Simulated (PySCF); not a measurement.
Radial density of Rn⁺ (radon, charge +1)

BHandHLYP, [Xe] 4f14 5d10 6s1 6p6, 2S determinant (an excited configuration). Calculation: PySCF 2.14, in aug-cc-pVTZ-DK3; scalar relativity by spin-free X2C-1e.

| r (bohr) | 4πr²ρ (e/bohr) | 4πr²(ρα − ρβ) |
| --- | --- | --- |
| 0.0135 | 115.4 | 0.0035 |
| 0.0227 | 110.6 | 0.0064 |
| 0.0382 | 158.0 | 0.0265 |
| 0.0642 | 143.4 | -0.0027 |
| 0.108 | 146.5 | 0.0420 |
| 0.182 | 115.3 | -0.0003 |
| 0.306 | 107.1 | 0.0814 |
| 0.514 | 51.95 | 0.1289 |
| 0.865 | 27.71 | -0.0224 |
| 1.45 | 8.569 | 0.7870 |
| 2.45 | 3.350 | 0.3255 |
| 4.12 | 0.3261 | -0.0237 |
| 6.92 | 0.002063 | -0.0004 |

Densities and radii are taken from the X2C orbitals without a picture-change correction, which distorts them close to the nucleus.

Spin-orbit coupling, which splits the p, d and f shells strongly at this Z, is absent.

(1) Where is the radial spin density 4πr²(ρα − ρβ) most negative, and why is it negative at all?

Results:

(1) Around r = 4.12 bohr, down to -0.0237 e/bohr: exchange with the open shell polarises the paired shells in an unrestricted calculation.
